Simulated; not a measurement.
# Abstraction of Cl: B(CH3)2Cl + CH7Si2 → B(CH3)2 + CH7ClSi2

Species: B(CH3)2Cl (chlorodimethylborane), singlet; CH7Si2 `[SiH2]C[SiH3]`, doublet; B(CH3)2, doublet; CH7ClSi2 `[SiH3]C[SiH2]Cl`, singlet. A radical takes Cl: the energy is the difference in strength between the B–Cl bond broken and the Si–Cl bond made.

Shapes, held fixed at every level: PBE0-D4/def2-TZVP. Flexible molecules stand in one conformer, not always the lowest. Programs: an electronic-structure code. The zero-point and thermal change to 298 K, harmonic and unscaled (PBE0-D4/def2-TZVP), is -1.0 kJ/mol.

**Question.** Estimate ΔH(298 K) of this reaction.

**Answer.** The highest level, CCSD(T)/CBS estimate, gives ΔH(298 K) = +52.0 kJ/mol; the levels span +37.0 to +57.6. The column of differences is taken from that level and isn't an error. No measured value is set beside it here. Open shells run unrestricted unless RO is named. The CBS estimate extrapolates MP2 from def2-TZVPP and def2-QZVPP and adds CCSD(T) − MP2 in the triple-zeta set, cores frozen.

```tsv
level	kind	ΔH(298 K) (kJ/mol)	less CCSD(T)/CBS estimate
HF/def2-TZVPP	Hartree–Fock	+37.0	-15.0
B3LYP-D4/def2-TZVPP	global hybrid	+54.1	+2.1
BHLYP-D4/def2-TZVPP	global hybrid	+49.2	-2.8
wB97M-V/def2-TZVPP	range-separated hybrid	+53.6	+1.6
B2PLYP/def2-TZVPP	double hybrid	+53.8	+1.8
MP2/def2-TZVPP	perturbation theory	+57.6	+5.6
CCSD/def2-TZVPP	coupled cluster or CI	+55.1	+3.1
CCSD(T)/CBS estimate	coupled cluster or CI	+52.0	0.0
```

Run times: 24 of the runs behind this (inputs of 9 to 11 atoms) needed 2 s to 3.5 min of wall time each (median 7.8 s), on 2 to 4 threads of Arm Neoverse V1 or Intel Xeon Platinum 8581C (where recorded), plus one NVIDIA H100 GPU for one of the runs. Some hosts and some GPUs were shared, and the program was a development build.
